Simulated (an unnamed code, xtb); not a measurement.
Two isomers of C3H9PSSi

We compare X, `[SiH3][C@@H]1CC[P@H]1=S`, a singlet, with Y, `C=C[P@H](=S)C[SiH3]`, a singlet. Both are isolated molecules in the gas phase, relaxed with r2SCAN-D4/def2-SVP, each in the lowest conformer that the search found.

Runs give these differences E(Y) − E(X): GFN2-xTB +54.04 kJ/mol; HF/STO-3G +112.51 kJ/mol (at GFN2-xTB geometries); r2SCAN-D4/def2-SVP//GFN2-xTB +18.13 kJ/mol.

Q: Estimate E(Y) − E(X) at the level CCSD(T)/def2-SVP + ΔMP2/def2-TZVPP.

A: Too close to call at this level: CCSD(T)/def2-SVP + ΔMP2/def2-TZVPP gives E(Y) − E(X) = +3.36 kJ/mol.

The same difference at several levels:

```json
{"level": "GFN2-xTB", "geometry": "GFN2-xTB", "E(Y) − E(X) (kJ/mol)": "+54.04", "departure from the last row (kJ/mol)": "+50.68", "job, with rough time for the two": "optimisation"}
{"level": "HF/STO-3G", "geometry": "GFN2-xTB", "E(Y) − E(X) (kJ/mol)": "+112.51", "departure from the last row (kJ/mol)": "+109.15", "job, with rough time for the two": "single point, 0.78 s"}
{"level": "r2SCAN-D4/def2-SVP//GFN2-xTB", "geometry": "GFN2-xTB", "E(Y) − E(X) (kJ/mol)": "+18.13", "departure from the last row (kJ/mol)": "+14.77", "job, with rough time for the two": "single point, 4.7 s"}
{"level": "r2SCAN-D4/def2-SVP", "geometry": "r2SCAN-D4/def2-SVP", "E(Y) − E(X) (kJ/mol)": "+15.12", "departure from the last row (kJ/mol)": "+11.76", "job, with rough time for the two": "optimisation, 63 s"}
{"level": "HF/def2-SVP", "geometry": "r2SCAN-D4/def2-SVP", "E(Y) − E(X) (kJ/mol)": "−13.08", "departure from the last row (kJ/mol)": "−16.44", "job, with rough time for the two": "part of the CCSD(T) run"}
{"level": "MP2/def2-SVP", "geometry": "r2SCAN-D4/def2-SVP", "E(Y) − E(X) (kJ/mol)": "+15.31", "departure from the last row (kJ/mol)": "+11.96", "job, with rough time for the two": "part of the CCSD(T) run"}
{"level": "CCSD(T)/def2-SVP", "geometry": "r2SCAN-D4/def2-SVP", "E(Y) − E(X) (kJ/mol)": "+5.89", "departure from the last row (kJ/mol)": "+2.54", "job, with rough time for the two": "single point"}
{"level": "CCSD(T)/def2-SVP + ΔMP2/def2-TZVPP", "geometry": "r2SCAN-D4/def2-SVP", "E(Y) − E(X) (kJ/mol)": "+3.36", "departure from the last row (kJ/mol)": "", "job, with rough time for the two": "single point, 55 s"}
```

As drawn, Y has 1 C=C in place of 2 C–C. Structure X has a 4-membered ring, Y no ring.

The largest departure from CCSD(T)/def2-SVP + ΔMP2/def2-TZVPP is that of HF/STO-3G, 109.15 kJ/mol. The last row adds to CCSD(T) the change of the MP2 difference between the two basis sets, here −2.54 kJ/mol.

With thermal terms from frequencies at re-optimised GFN2-xTB minima (ideal gas, soft modes damped towards free rotors, one conformer each, 298.15 K, 1 atm): on the last row, ΔE + ΔZPE = −5.19, ΔH = −2.24, ΔG = −8.69 kJ/mol.

The correlated steps freeze 18 core orbitals. Run with the unnamed code, xtb 6.7.1; the last row on 4 threads of Intel(R) Xeon(R) Platinum 8259CL CPU @ 2.50GHz (Skylake/Cascade Lake) on a shared host.
